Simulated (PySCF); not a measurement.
**Structure elucidation problem**

The spectra below were simulated for a compound C₃H₉NO₃Si₂.

¹H NMR (300 MHz, computed): δ 6.81 (m, 1H), 5.59 (br s, 2H), 4.93 (m, 1H), 4.64 (m, 1H), 3.35 (s, 3H), 2.11 (br s, 1H).

¹³C{¹H} NMR (computed): δ 185.2 (C), 151.8 (CH), 101.3 (CH2).

Non-relativistic, no solvent, fast rotation and ring inversion assumed for equivalent nuclei, single conformer. NMR shieldings at PBE0/pcSseg-1/GIAO; geometry from GFN2-xTB; PySCF.

δ = σ(ref) − σ, references computed at the same level: TMS for ¹H (σ = 31.72 ppm), ¹³C (σ = 186.93 ppm).

**Question.** Propose a structure and justify it.

**Answer.** 
- The formula gives 2 degrees of unsaturation (no ring in the answer).
- 3 carbon signals for 3 carbons: no two carbons are equivalent.
- Carbon types of the structure: 1 × C, 1 × CH, 1 × CH2, leaving 6 H on heteroatoms.
- δC 185.2: carbonyl carbon.
- δC 151.8: alkene carbon bearing oxygen; an sp2 carbon further deshielded by the attached heteroatom.
- δC 101.3: β carbon of an enol-ether or enamine type C=C; the O or N lone pair pushes π density onto this β carbon and shields it.
- δH 6.81: hydrogen on an alkene carbon bearing oxygen; olefinic region.
- δH 5.59: hydrogen on an amide-type nitrogen; exchangeable; this is the value without hydrogen bonding to other molecules.
- δH 4.93, 4.64: hydrogen on a β carbon of an enol-ether or enamine type C=C; lone-pair donation from O or N shields it, upfield of ordinary alkene protons.
- δH 2.11: hydrogen on an oxygen bonded to Si; exchangeable, gas-phase position.

These data were computed for SMILES C=CO[Si@](O)([SiH3])C(N)=O.

The data come from this structure; uniqueness wasn't tested.

Exchangeable OH/NH protons stand at their gas-phase positions; hydrogen bonding in a real sample shifts them, mostly to higher δ. Shifts are as computed. Against solution values, carbons near 30 ppm lie about +3 ppm off and those near 130 ppm about +5 ppm. Of 1211 compounds with measured shifts, 218 miss one by over three times the rms of a fit or turn the order of signals round; such compounds aren't used in these exercises. The C=O carbon of an acid or of an amide with N–H lies up to 10 ppm further downfield in solution, through hydrogen bonding that the calculation lacks. Multiplicities follow the n + 1 count of equivalent neighbours, as no J values were calculated; m marks all less simple cases, F and P coupling included.

Cost: the PBE0/pcSseg-1 NMR shielding run behind this (18 atoms in its input) took 77 s of wall time on one thread of Arm Neoverse N1, with a peak memory of 0.95 GiB. The host was shared with other jobs.
